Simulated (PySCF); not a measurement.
F2GaH3O, neutral, multiplicity 1.

```xyz
7

Ga    -0.3271    -0.3448     0.0000
H     -1.7854    -0.8555     0.0000
F      0.6881    -0.3482     1.4594
F      0.6881    -0.3482    -1.4594
O     -0.1618     1.7570     0.0000
H      0.4166     1.8777     0.7753
H      0.4166     1.8777    -0.7753
```

Coordinates come from a B3LYP-D3(BJ)/def2-SVP optimisation.

The numbers are results of PySCF with B3LYP/pcSseg-1, not measurements. Non-relativistic, no solvent.

Computed absolute GIAO shielding of each atom: isotropic value and principal components (ppm):
| atom | σ(iso) | σ11 | σ22 | σ33 | span |
|---|---|---|---|---|---|
| Ga1 | 1590.8 | 1361.8 | 1587.7 | 1822.9 | 461.2 |
| H2 | 26.5 | 20.4 | 20.5 | 38.7 | 18.3 |
| F3 | 339.6 | 250.5 | 344.9 | 423.4 | 172.9 |
| F4 | 339.6 | 250.5 | 344.9 | 423.4 | 172.9 |
| O5 | 276.0 | 229.0 | 298.7 | 300.3 | 71.3 |
| H6 | 28.2 | 20.5 | 25.1 | 39.0 | 18.4 |
| H7 | 28.2 | 20.5 | 25.1 | 39.0 | 18.4 |
